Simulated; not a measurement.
Trial structure: Ga(Me)2Cl (intended: SMILES [CH3][Ga]([CH3])[Cl]), torsions set: C2-Ga1-C6-H7 = 90 deg, C6-Ga1-C2-H3 = 120 deg.

```xyz
10

Ga     0.4719    -0.1960     0.2818
C     -1.0981    -1.5018     0.1630
H     -0.7809    -2.4083    -0.3598
H     -1.9546    -1.0767    -0.3602
H     -1.4054    -1.7921     1.1711
C      0.6405     1.7063    -0.4495
H      0.2940     2.4215     0.3017
H      0.0031     1.8176    -1.3311
H      1.6672     1.9536    -0.7215
Cl     2.1621    -0.9241     1.3043
```
Charge 0, spin multiplicity 1.

Task: Where does a relaxation with B3LYP (VWN5)/def2-TZVP, restricted as run take it?

Result: After 30 energy evaluations the energy has fallen by 2.87 kcal/mol and the intended bonds are there. The end point (C2v): minimum. The set torsions now read 120, 120°.

Final geometry:
```xyz
10

Ga     0.3784    -0.1488     0.2805
C     -1.0553    -1.4922     0.1105
H     -0.6525    -2.3966    -0.3493
H     -1.8872    -1.1265    -0.4914
H     -1.4216    -1.7619     1.1026
C      0.6004     1.6710    -0.4465
H      0.7027     2.3810     0.3764
H     -0.2435     1.9664    -1.0700
H      1.5167     1.7176    -1.0379
Cl     2.0617    -0.8098     1.5250
```

Bonds are judged by distance (1.2 times the sum of covalent radii, 1.32 for bridging hydrogen, 1.5 where pieces are held stiffly; atoms across a flat four-ring of two O, N, S or halogen bridges, and doubly bridged s-block atoms, are not joined).

The first relaxation and Hessian took around 11 core-minutes (rough).
